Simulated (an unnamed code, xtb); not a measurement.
Relative energy of two structures of C3H9KN+

Structure X: a singlet given by its coordinates. Structure Y: a singlet given by its coordinates. Both are isolated ions in the gas phase, relaxed with PBE0-D3(BJ)/pcseg-1.

X (Å):

```xyz
14

C    -1.0794   -0.0474    0.6510
C     0.0605    0.1727    1.6303
C     1.4351   -0.1573    1.0685
K     4.3387   -0.0466   -0.9019
N     1.8629    0.6612   -0.0825
H    -1.1079   -1.0855    0.2945
H    -1.0151    0.6119   -0.2250
H    -2.0452    0.1601    1.1239
H     0.0602    1.2140    1.9873
H    -0.0935   -0.4472    2.5240
H     1.4609   -1.2115    0.7537
H     2.1912   -0.0449    1.8583
H     1.7984    1.6464    0.1850
H     1.1631    0.5687   -0.8217
```

Close contacts (Å): C1–C2 1.52, C2–C3 1.52, C3–N5 1.48, K4–N5 2.70, C1–H6 1.10, C1–H7 1.10, C1–H8 1.10, C2–H9 1.10, C2–H10 1.10, C3–H11 1.10, C3–H12 1.10, N5–H13 1.02, N5–H14 1.02.

Y (Å):

```xyz
14

C    -0.8922   -2.1186    0.6839
C     0.2935   -1.2668    0.2729
C     0.2576    0.1160    0.8948
K     1.6846   -2.2754    3.3612
N     1.5473   -1.9492    0.6678
H    -1.8317   -1.6614    0.3549
H    -0.9569   -2.2294    1.7777
H    -0.8454   -3.1213    0.2409
H     0.2613   -1.1469   -0.8217
H    -0.6358    0.6630    0.5747
H     0.2264    0.0694    1.9947
H     1.1287    0.7158    0.6027
H     1.6032   -2.8384    0.1665
H     2.3367   -1.4126    0.3017
```

Close contacts (Å): C1–C2 1.52, C2–C3 1.52, C2–N5 1.48, K4–N5 2.72, C1–H6 1.10, C1–H7 1.10, C1–H8 1.10, C2–H9 1.10, C3–H10 1.10, C3–H11 1.10, C3–H12 1.10, N5–H13 1.02, N5–H14 1.02.

Question: Estimate which is lower in electronic energy at CCSD(T)/def2-SVP + ΔMP2/def2-TZVPP, and by roughly how much.

Answer: The CCSD(T)/def2-SVP + ΔMP2/def2-TZVPP calculation puts structure Y lower, by 3.5 kcal/mol.

How the difference moves with the method:

| level | geometry | E(Y) − E(X) (kcal/mol) | departure from the last row (kcal/mol) | job, with rough time for the two |
| --- | --- | --- | --- | --- |
| GFN2-xTB | GFN2-xTB | −8.4 | −4.9 | optimisation |
| HF/STO-3G | GFN2-xTB | −2.2 | +1.3 | single point, 0.32 s |
| r2SCAN-D4/def2-SVP | GFN2-xTB | −3.4 | +0.1 | single point, 2.8 s |
| PBE0-D3(BJ)/pcseg-1 | PBE0-D3(BJ)/pcseg-1 | −3.2 | +0.3 | optimisation, 24 s |
| HF/def2-SVP | PBE0-D3(BJ)/pcseg-1 | −2.4 | +1.1 | part of the CCSD(T) run |
| MP2/def2-SVP | PBE0-D3(BJ)/pcseg-1 | −3.9 | −0.4 | part of the CCSD(T) run |
| CCSD(T)/def2-SVP | PBE0-D3(BJ)/pcseg-1 | −3.7 | −0.2 | single point |
| CCSD(T)/def2-SVP + ΔMP2/def2-TZVPP | PBE0-D3(BJ)/pcseg-1 | −3.5 |  | single point, 24 s |

The levels shown agree on the order. The largest departure from CCSD(T)/def2-SVP + ΔMP2/def2-TZVPP is that of GFN2-xTB, 4.9 kcal/mol. The last row adds to CCSD(T) the change of the MP2 difference between the two basis sets, here +0.2 kcal/mol.

With harmonic frequencies from PBE0-D3(BJ)/pcseg-1 (ideal gas, rigid rotor, one conformer each, 298.15 K, 1 atm): on the last row, ΔE + ΔZPE = −4.0 kcal/mol. A mode under 50 cm⁻¹ makes harmonic enthalpies and free energies unreliable, so none is given.

The correlated steps freeze 9 core orbitals; the last core shell of K is correlated, in a basis made for valence electrons. Programs: unnamed code, xtb 6.7.1; the last row on 2 threads of AMD EPYC 9R45 96-Core Processor (Zen 5) on a shared host.
